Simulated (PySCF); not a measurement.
PySCF input file for H₃Si, SMILES [SiH3-], charge -1, PBE/def2-TZVPD. The structure is a stationary point at PBE0-D3(BJ)/def2-TZVPD.

```python
import numpy as np
from pyscf import gto, scf, dft, lo
from pyscf.data import radii
from pyscf.prop.polarizability import rks as pol

mol = gto.M(
    atom='''
    Si   -0.00000000    0.00000000   -0.14597214
    H     1.13031148   -0.65258564    0.68120333
    H     0.00000001    1.30517127    0.68120334
    H    -1.13031147   -0.65258563    0.68120335
    ''',
    basis='def2-TZVPD',
    charge=-1,
    spin=0,
    symmetry=True,
    max_memory=1600,
    verbose=4,
)
mf = dft.RKS(mol, xc='pbe').density_fit(auxbasis='def2-universal-jkfit')
mf.grids.level = 3
mf.conv_tol = 1e-10
mf.max_cycle = 100
mf.kernel()
mf.analyze()

# [left out here: the lines that compute and print the populations, bond orders and multipoles]
```

Program output:

```
PySCF version 2.14.0

[INPUT] verbose = 4
[INPUT] num. atoms = 4
[INPUT] num. electrons = 18
[INPUT] charge = -1
[INPUT] spin (= nelec alpha-beta = 2S) = 0
[INPUT] symmetry True subgroup None
[INPUT] Mole.unit = angstrom
[INPUT] Symbol           X                Y                Z      unit          X                Y                Z       unit  Magmom
[INPUT]  1 Si     0.000000000000   0.000000000000  -0.145972140000 AA    0.000000000000   0.000000000000  -0.275847366417 Bohr   0.0
[INPUT]  2 H      1.130311480000  -0.652585640000   0.681203330000 AA    2.135979132652  -1.233208132424   1.287287728842 Bohr   0.0
[INPUT]  3 H      0.000000010000   1.305171270000   0.681203340000 AA    0.000000018897   2.466416245951   1.287287747739 Bohr   0.0
[INPUT]  4 H     -1.130311470000  -0.652585630000   0.681203350000 AA   -2.135979113755  -1.233208113527   1.287287766636 Bohr   0.0

nuclear repulsion = 15.0856466040401
point group symmetry = C3v, use subgroup Cs
symmetry origin: [2.22320719e-09 0.00000000e+00 6.66962167e-09]
symmetry axis x: [ 8.66025406e-01  4.99999996e-01 -8.99505723e-09]
symmetry axis y: [ 1.03865977e-08 -5.54745900e-16  1.00000000e+00]
symmetry axis z: [ 4.99999996e-01 -8.66025406e-01 -5.19329929e-09]
num. orbitals of irrep A' = 45
num. orbitals of irrep A" = 25
number of shells = 30
number of NR pGTOs = 102
number of NR cGTOs = 70
basis = def2-TZVPD
ecp = {}


[settings echo left out]
init E= -290.860523384894
HOMO (A') = -0.211335472040041  LUMO (A') = -0.0228143664573667  gap/eV = 5.12992
cycle= 1 E= -291.083801367478  delta_E= -0.223  |g|= 0.252  |ddm|= 1.14
HOMO (A') = 0.101609294102806  LUMO (A') = 0.176962699387804  gap/eV = 2.05047
cycle= 2 E= -291.079118158942  delta_E= 0.00468  |g|=  0.3  |ddm|= 5.23
HOMO (A') = 0.0435146294950286  LUMO (A') = 0.156515699183622  gap/eV = 3.07492
cycle= 3 E= -291.123428320095  delta_E= -0.0443  |g|= 0.0447  |ddm|= 3.61
HOMO (A') = 0.0431421170671609  LUMO (A') = 0.154875286401737  gap/eV = 3.04041
cycle= 4 E= -291.123705069383  delta_E= -0.000277  |g|= 0.00826  |ddm|= 0.0403
HOMO (A') = 0.0417913658238973  LUMO (A') = 0.154680525672591  gap/eV = 3.07187
cycle= 5 E= -291.123734627284  delta_E= -2.96e-05  |g|= 0.00264  |ddm|= 0.0432
HOMO (A') = 0.042052640239552  LUMO (A') = 0.154577977100258  gap/eV = 3.06197
cycle= 6 E= -291.123738177408  delta_E= -3.55e-06  |g|= 0.000185  |ddm|= 0.0126
HOMO (A') = 0.0420492244348356  LUMO (A') = 0.154571623535606  gap/eV = 3.06189
cycle= 7 E= -291.123738190252  delta_E= -1.28e-08  |g|= 1.95e-05  |ddm|= 0.00042
HOMO (A') = 0.0420427613786885  LUMO (A') = 0.154569952349517  gap/eV = 3.06202
cycle= 8 E= -291.1237381904  delta_E= -1.48e-10  |g|= 3.57e-06  |ddm|= 0.000152
HOMO (A') = 0.0420428994143816  LUMO (A') = 0.15457026338153  gap/eV = 3.06203
cycle= 9 E= -291.123738190407  delta_E= -7.62e-12  |g|= 4.57e-07  |ddm|= 1.44e-05
HOMO (A') = 0.0420431544512567  LUMO (A') = 0.154570318416184  gap/eV = 3.06202
Extra cycle  E= -291.123738190405  delta_E= 2.05e-12  |g|= 6.37e-07  |ddm|= 8.24e-06
converged SCF energy = -291.123738190405
**** SCF Summaries ****
Total Energy =                        -291.123738190405220
Nuclear Repulsion Energy =              15.085646604040083
One-electron Energy =                 -437.181859404338184
Two-electron Energy =                  130.972474609892856
Two-electron Coulomb Energy =          152.944323781971519
DFT Exchange-Correlation Energy =      -21.971849172078649
HOMO-LUMO gap [eV] =                     3.062020096385463
Wave-function symmetry = A'
occupancy for each irrep:     A'   A"
                               7    2
**** MO energy ****
MO #1 (A' #1), energy= -65.1426105448792 occ= 2
MO #2 (A' #2), energy= -4.78864034804208 occ= 2
MO #3 (A' #3), energy= -3.19954785999949 occ= 2
MO #4 (A" #1), energy= -3.19954785708192 occ= 2
MO #5 (A' #4), energy= -3.19628537259934 occ= 2
MO #6 (A' #5), energy= -0.228575996127844 occ= 2
MO #7 (A' #6), energy= -0.0582290015354658 occ= 2
MO #8 (A" #2), energy= -0.0582289921860166 occ= 2
MO #9 (A' #7), energy= 0.0420431544512567 occ= 2
MO #10 (A' #8), energy= 0.154570318416184 occ= 0
MO #11 (A" #3), energy= 0.194059654580085 occ= 0
MO #12 (A' #9), energy= 0.194059669907595 occ= 0
MO #13 (A' #10), energy= 0.230628439737106 occ= 0
MO #14 (A" #4), energy= 0.231352198389161 occ= 0
MO #15 (A' #11), energy= 0.231352299659662 occ= 0
MO #16 (A" #5), energy= 0.242897806565055 occ= 0
MO #17 (A' #12), energy= 0.242897968590635 occ= 0
MO #18 (A' #13), energy= 0.263423741685628 occ= 0
MO #19 (A" #6), energy= 0.319619039367124 occ= 0
MO #20 (A' #14), energy= 0.319619120491325 occ= 0
MO #21 (A' #15), energy= 0.332757479111821 occ= 0
MO #22 (A' #16), energy= 0.387100625289538 occ= 0
MO #23 (A" #7), energy= 0.387100745723209 occ= 0
MO #24 (A' #17), energy= 0.400564437723229 occ= 0
MO #25 (A" #8), energy= 0.409550951997587 occ= 0
MO #26 (A" #9), energy= 0.4286837027215 occ= 0
MO #27 (A' #18), energy= 0.428684086154369 occ= 0
MO #28 (A" #10), energy= 0.506426530692957 occ= 0
MO #29 (A' #19), energy= 0.506426690425838 occ= 0
MO #30 (A' #20), energy= 0.515158736421213 occ= 0
MO #31 (A" #11), energy= 0.591409679232592 occ= 0
MO #32 (A' #21), energy= 0.591410228825588 occ= 0
MO #33 (A' #22), energy= 0.609924619539744 occ= 0
MO #34 (A' #23), energy= 0.615923382322599 occ= 0
MO #35 (A" #12), energy= 0.615923402153186 occ= 0
MO #36 (A' #24), energy= 0.647526651651214 occ= 0
MO #37 (A' #25), energy= 0.749573009132588 occ= 0
MO #38 (A' #26), energy= 0.792193726924872 occ= 0
MO #39 (A" #13), energy= 0.792193939179302 occ= 0
MO #40 (A' #27), energy= 1.19812051391376 occ= 0
MO #41 (A" #14), energy= 1.19869543203204 occ= 0
MO #42 (A" #15), energy= 1.20099660676537 occ= 0
MO #43 (A' #28), energy= 1.20099668037962 occ= 0
MO #44 (A' #29), energy= 1.25650280589648 occ= 0
MO #45 (A" #16), energy= 1.25650281556941 occ= 0
MO #46 (A' #30), energy= 1.28568386026395 occ= 0
MO #47 (A' #31), energy= 1.29155805239131 occ= 0
MO #48 (A" #17), energy= 1.29155844007248 occ= 0
MO #49 (A' #32), energy= 1.35873426305449 occ= 0
MO #50 (A' #33), energy= 1.36450038989199 occ= 0
MO #51 (A" #18), energy= 1.36450046229909 occ= 0
MO #52 (A' #34), energy= 1.63684325223402 occ= 0
MO #53 (A' #35), energy= 1.68512254252296 occ= 0
MO #54 (A" #19), energy= 1.68512276014071 occ= 0
MO #55 (A" #20), energy= 1.95951317805818 occ= 0
MO #56 (A' #36), energy= 1.96685948227968 occ= 0
MO #57 (A" #21), energy= 1.96685950763887 occ= 0
MO #58 (A' #37), energy= 2.111628127061 occ= 0
MO #59 (A' #38), energy= 2.18899378502687 occ= 0
MO #60 (A" #22), energy= 2.18899492047705 occ= 0
MO #61 (A' #39), energy= 2.42870253440767 occ= 0
MO #62 (A' #40), energy= 2.62884140447831 occ= 0
MO #63 (A" #23), energy= 2.62884153003994 occ= 0
MO #64 (A' #41), energy= 2.91957441929657 occ= 0
MO #65 (A" #24), energy= 2.95824337400197 occ= 0
MO #66 (A' #42), energy= 2.95824360119745 occ= 0
MO #67 (A' #43), energy= 6.32071105935682 occ= 0
MO #68 (A" #25), energy= 6.3345782241411 occ= 0
MO #69 (A' #44), energy= 6.3345783571858 occ= 0
MO #70 (A' #45), energy= 10.2989720184687 occ= 0
 ** Mulliken pop on meta-lowdin orthogonal AOs  **
 ** Mulliken pop  **
pop of  0 Si 1s           1.99998
pop of  0 Si 2s           1.99957
pop of  0 Si 3s           1.47475
pop of  0 Si 4s           0.00785
pop of  0 Si 5s           0.00061
pop of  0 Si 6s           0.00013
pop of  0 Si 2px          1.99977
pop of  0 Si 2py          1.99977
pop of  0 Si 2pz          1.99979
pop of  0 Si 3px          0.80531
pop of  0 Si 3py          0.80531
pop of  0 Si 3pz          1.43850
pop of  0 Si 4px          0.00037
pop of  0 Si 4py          0.00037
pop of  0 Si 4pz          0.03164
pop of  0 Si 5px          0.00164
pop of  0 Si 5py          0.00164
pop of  0 Si 5pz          0.00385
pop of  0 Si 6px          0.00008
pop of  0 Si 6py          0.00008
pop of  0 Si 6pz          0.00015
pop of  0 Si 3dxy         0.00238
pop of  0 Si 3dyz         0.00584
pop of  0 Si 3dz^2        0.00058
pop of  0 Si 3dxz         0.00584
pop of  0 Si 3dx2-y2      0.00238
pop of  0 Si 4dxy         0.00011
pop of  0 Si 4dyz         0.00016
pop of  0 Si 4dz^2        0.00011
pop of  0 Si 4dxz         0.00016
pop of  0 Si 4dx2-y2      0.00011
pop of  0 Si 5dxy         0.00062
pop of  0 Si 5dyz         0.00085
pop of  0 Si 5dz^2        0.00009
pop of  0 Si 5dxz         0.00085
pop of  0 Si 5dx2-y2      0.00062
pop of  0 Si 4f-3         0.00030
pop of  0 Si 4f-2         0.00021
pop of  0 Si 4f-1         0.00005
pop of  0 Si 4f+0         0.00035
pop of  0 Si 4f+1         0.00005
pop of  0 Si 4f+2         0.00021
pop of  0 Si 4f+3         0.00000
pop of  1 H 1s            1.12480
pop of  1 H 2s            0.00092
pop of  1 H 3s            0.00071
pop of  1 H 2px           0.00037
pop of  1 H 2py           0.00020
pop of  1 H 2pz           0.00290
pop of  1 H 3px           0.00158
pop of  1 H 3py           0.00053
pop of  1 H 3pz           0.00363
pop of  2 H 1s            1.12480
pop of  2 H 2s            0.00092
pop of  2 H 3s            0.00071
pop of  2 H 2px           0.00011
pop of  2 H 2py           0.00045
pop of  2 H 2pz           0.00290
pop of  2 H 3px           0.00001
pop of  2 H 3py           0.00211
pop of  2 H 3pz           0.00363
pop of  3 H 1s            1.12480
pop of  3 H 2s            0.00092
pop of  3 H 3s            0.00071
pop of  3 H 2px           0.00037
pop of  3 H 2py           0.00020
pop of  3 H 2pz           0.00290
pop of  3 H 3px           0.00158
pop of  3 H 3py           0.00053
pop of  3 H 3pz           0.00363
 [note: PySCF takes these on meta-Lowdin orbitals]
 ** Mulliken atomic charges  **
charge of    0Si =     -0.59308
charge of    1H =     -0.13564
charge of    2H =     -0.13564
charge of    3H =     -0.13564

WARN: System has nonzero charge -1; the dipole moment is origin-dependent.
Location of origin: [0. 0. 0.]

Dipole moment(X, Y, Z, Debye):  0.00000,  0.00000,  0.29782
Mulliken charges [-0.9605 -0.0132 -0.0132 -0.0132] spin [0. 0. 0. 0.]
lowdin charges [-0.0352 -0.3216 -0.3216 -0.3216] spin [0. 0. 0. 0.]
meta_lowdin charges [-0.5931 -0.1356 -0.1356 -0.1356] spin [0. 0. 0. 0.]
IAO charges [-0.5403 -0.1532 -0.1532 -0.1532] spin [0. 0. 0. 0.]
bond order Si1-H2: Mayer 1.209, Wiberg (Lowdin) 1.262
bond order Si1-H3: Mayer 1.209, Wiberg (Lowdin) 1.262
bond order H2-H3: Mayer 0.004, Wiberg (Lowdin) 0.214
bond order Si1-H4: Mayer 1.209, Wiberg (Lowdin) 1.262
bond order H2-H4: Mayer 0.004, Wiberg (Lowdin) 0.214
bond order H3-H4: Mayer 0.004, Wiberg (Lowdin) 0.214
dipole / D [0.     0.     0.2978] traceless quadrupole (Buckingham) / D A [[ 1.8571  0.      0.    ]
 [ 0.      1.8571  0.    ]
 [ 0.      0.     -3.7142]]
ESP charges [-0.8946 -0.0334 -0.0387 -0.0334]
Isotropic polarizability 72.0227746658
Polarizability anisotropy 20.741699314
```

The calculation finished and met its thresholds.

Cost: very roughly 2.8 core-seconds.
